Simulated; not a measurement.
`[BH2][Zn][SiH2][ZnH]` + H₂ → `[BH2][Zn][SiH3]` + `[ZnH2]`  (hydrogenolysis of the Si–Zn bond)

Isolated molecules relaxed with PBE0-D4/def2-TZVP; ΔE leaves out vibrations. CCSD(T)/CBS is the MP2 limit (def2-TZVPP, def2-QZVPP) plus CCSD(T) − MP2 in def2-TZVPP, frozen cores. This one scheme is used for every species. Functionals use def2-TZVPP. Scalar relativity is left out up to krypton. Each species was taken in one conformer, which may not be the lowest.

```tsv
level	ΔE (eV)
r2SCANh-D4	0.22
MP2/def2-QZVPP	0.23
SCS-MP2/def2-QZVPP	0.14
CCSD/CBS(def2)	0.16
```

Problem. What does CCSD(T)/CBS give? (Estimate.)

Solution. The calculation gave: +0.21 eV. The listed levels differ from it by 0.01, 0.02, -0.07, -0.05 eV.

Largest T1 diagnostic among the species: 0.016.

From PBE to PBE0 (25 % exact exchange), in def2-TZVPP and without D4, ΔE moves by −0.06 eV. Leaving LDA and LC-ωPBE aside and taking each functional with its dispersion term where it has one, the values, not all of them listed here, spread over 0.23 eV, from CAM-B3LYP-D4 to PBE-D4.

Wall times of runs on species here: PBE0-D4/def2-TZVP vibrational analysis (4 runs), 0.15 s to 1.9 min each. They ran on 2 threads of AMD EPYC 7R13 or Arm Neoverse V1 (where recorded), plus one NVIDIA H100 GPU for one of the runs. Some shared hosts and GPUs; development build.
